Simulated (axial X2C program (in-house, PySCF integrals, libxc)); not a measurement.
## TsC: from Re and ωe to a spectrum

A bond curve at the B97-3 level, non-relativistic, was computed with an in-house relativistic program for diatomic molecules (basis Ts dyall-v2z [11s9p8d5f], C dyall-v2z [6s5p1d] (cores contracted in-house)) for the state M_S = 1/2, Λ = 1 (beyond evenly filled blocks: π+α). Its fit gives Re = 2.3076 Å, ωe = 543.4 cm⁻¹, ωexe = 2.67 cm⁻¹ and αe = 1.901e-03 cm⁻¹; the masses are 294.0000 and 12.0000 u. The Hamiltonian is X2C with the speed of light multiplied by 100, the non-relativistic limit, so these are model numbers and not those of the real molecule.

**Question.** Find the reduced mass, Be and the force constant.

**Answer.** From the B97-3 values: μ = 11.5294 u. Be = 16.8576/(μ Re²) = 0.2746 cm⁻¹. k = 5.8918×10⁻⁷ μ ωe² = 2.01 mdyn/Å.

**Question.** A Morse curve ties αe to the other constants (Pekeris). How well does that hold?

**Answer.** αe(Morse) = 6Be²/ωe × (√(ωexe/Be) − 1) = 1.763e-03 cm⁻¹; the B97-3 curve gives 1.901e-03 cm⁻¹, a ratio of 0.93.

**Question.** Estimate De from a Morse curve and compare with the computed well depth of 2.199 eV to Ts + C.

**Answer.** De(Morse) = ωe²/(4ωexe) = 3.428 eV against 2.199 eV computed, a ratio of 1.56. The extrapolation overshoots: the well softens faster than a Morse curve, or the lowest atomic limit lies below the one to which the curve heads.

**Question.** Where do the fundamental and the first overtone lie?

**Answer.** ν(1←0) = ωe − 2ωexe = 538.1 cm⁻¹; ν(2←0) = 2ωe − 6ωexe = 1070.8 cm⁻¹.

**Question.** Estimate the centrifugal constant by the Kratzer relation.

**Answer.** D = 4Be³/ωe² = 2.80e-07 cm⁻¹.

Occupations by symmetry block were frozen at the best pattern of an incomplete PBE0 search. De is counted from the lowest determinant-based energies of the atoms at the same level, without counterpoise correction. Without a current term, density functionals place determinants with orbital angular momentum somewhat too high.

The calculation behind this (2 atoms in its input) took 4.6 s on one thread of Arm Neoverse V1. The host was shared with other jobs, which can slow a run.
